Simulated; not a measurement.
Reactions of H₃NSSn, SMILES `[NH2][Sn][SH]`.

Isolated molecules relaxed with PBE0-D4/def2-TZVP; ΔE leaves out vibrations. CCSD(T)/CBS adds triple-zeta CCSD(T) − MP2 to the extrapolated MP2 energy (def2 sets, frozen cores). This one scheme is used for every species. Double bonds are as drawn, so ΔE can hold a change between cis and trans. Elements past krypton have def2 core potentials. For As, Ga, Sn, Ta, Te outer-core shells are correlated without core-valence functions, which leaves a few kJ/mol of doubt a bond. Scalar relativity is left out up to krypton. One conformer a species, not always the lowest.

```json
{"reaction": "`[NH2][Sn][SH]` + `[NH2][GaH][CH2]F` → `[NH2][Sn][NH2]` + `F[CH2][GaH][SH]`", "MP2/CBS(def2) (kJ/mol)": "17", "CCSD(T)/CBS(def2) (kJ/mol)": "16"}
{"reaction": "`[NH2][Sn][SH]` + `CO/C=C/F` → `C[O][Sn][NH2]` + `F/C=C\\S`", "MP2/CBS(def2) (kJ/mol)": "4", "CCSD(T)/CBS(def2) (kJ/mol)": "9"}
{"reaction": "`[NH2][Sn][SH]` + `[NH]=[Ta]([NH2])([NH2])[OH]` → `[OH][Sn][SH]` + `[NH]=[Ta]([NH2])([NH2])[NH2]`", "MP2/CBS(def2) (kJ/mol)": "38", "CCSD(T)/CBS(def2) (kJ/mol)": "38"}
{"reaction": "`[NH2][Sn][SH]` + `CCCCl` → `[SH][Sn][Cl]` + `CCCN`", "MP2/CBS(def2) (kJ/mol)": "-70", "CCSD(T)/CBS(def2) (kJ/mol)": "-72"}
{"reaction": "`[NH2][Sn][SH]` + `[F][Sn]([SH])([SH])[SH]` → `[NH2][Sn][F]` + `[SH][Sn]([SH])([SH])[SH]`", "MP2/CBS(def2) (kJ/mol)": "-20", "CCSD(T)/CBS(def2) (kJ/mol)": "-16"}
{"reaction": "`[NH2][Sn][SH]` + `[SiH3]OB(Cl)Cl` → `[NH2][Sn][O][SiH3]` + `SB(Cl)Cl`", "MP2/CBS(def2) (kJ/mol)": "73", "CCSD(T)/CBS(def2) (kJ/mol)": "76"}
{"reaction": "`[NH2][Sn][SH]` + `FC[TeH]` → `[F][Sn][SH]` + `NC[TeH]`", "MP2/CBS(def2) (kJ/mol)": "-81", "CCSD(T)/CBS(def2) (kJ/mol)": "-77"}
{"reaction": "`[NH2][Sn][SH]` + `CC(O)C#N` → `[CH3][Sn][NH2]` + `N#CC(O)S`", "MP2/CBS(def2) (kJ/mol)": "156", "CCSD(T)/CBS(def2) (kJ/mol)": "153"}
{"reaction": "`[NH2][Sn][SH]` + `[SiH3]N[SiH3]` → `[NH2][Sn][N]([SiH3])[SiH3]` + H₂S", "MP2/CBS(def2) (kJ/mol)": "40", "CCSD(T)/CBS(def2) (kJ/mol)": "40"}
{"reaction": "`[NH2][Sn][SH]` + `CS[AsH2]` → `C[S][Sn][SH]` + `N[AsH2]`", "MP2/CBS(def2) (kJ/mol)": "-2", "CCSD(T)/CBS(def2) (kJ/mol)": "-2"}
```

Largest T1 diagnostic: 0.018, for `[NH]=[Ta]([NH2])([NH2])[OH]`.

Wall-clock times of runs on species here (3 to 13 atoms): PBE0-D4/def2-TZVP relaxation (31 runs), 0.6 to 78 s each on 2 to 4 threads, plus one NVIDIA H100 GPU for 3 of the runs; PBE0-D4/def2-TZVP vibrational analysis (27 runs), 2.9 s to 4.7 min each on 2 to 4 threads, plus one NVIDIA H100 GPU for 2 of the runs. They ran on various AMD EPYC, Arm Neoverse and Intel Xeon processors (where recorded). Some hosts and some GPUs were shared, so the times are rough. The program was a development build.
